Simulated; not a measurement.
Q: Predict a relaxed structure of trans-MnBr2(acac)2 (C10H14Br2MnO4), charge 0, quartet, at PBE-D4/def2-SVP.

A: 
```tsv
atom	x (Å)	y (Å)	z (Å)
Mn1	0.000	0.003	0.002
Br2	0.134	-1.299	-2.019
Br3	-0.134	1.309	2.024
O4	-1.899	0.097	-0.188
C5	-2.584	0.986	-0.810
C6	-4.073	0.767	-0.769
C7	-2.032	2.091	-1.489
C8	-0.646	2.340	-1.555
C9	-0.110	3.540	-2.291
O10	0.253	1.602	-1.016
H11	-4.630	1.558	-1.303
H12	-4.308	-0.219	-1.217
H13	-4.405	0.727	0.289
H14	-2.713	2.791	-1.989
H15	-0.912	4.148	-2.746
H16	0.592	3.200	-3.079
H17	0.477	4.165	-1.586
O18	1.901	-0.097	0.191
C19	2.585	-0.988	0.810
C20	4.075	-0.772	0.768
C21	2.032	-2.094	1.486
C22	0.647	-2.340	1.554
C23	0.107	-3.537	2.292
O24	-0.252	-1.598	1.017
H25	4.629	-1.551	1.320
H26	4.410	-0.757	-0.290
H27	4.310	0.225	1.193
H28	2.713	-2.796	1.984
H29	0.909	-4.153	2.738
H30	-0.492	-4.155	1.592
H31	-0.584	-3.192	3.088
```
Point group D2h (tolerance 0.1 Å). The metal has 6 neighbours: Br 2.41 Å, Br 2.41 Å, O 1.91 Å, O 1.91 Å, O 1.91 Å, O 1.91 Å. This is one stationary point.

Time and hardware: the PBE-D4/def2-SVP relaxation behind this (31 atoms in its input) took 37 s of wall time on one NVIDIA H100 GPU, with 2 threads of AMD EPYC 7R13. The host and GPU were shared with other jobs. The program was a development build.
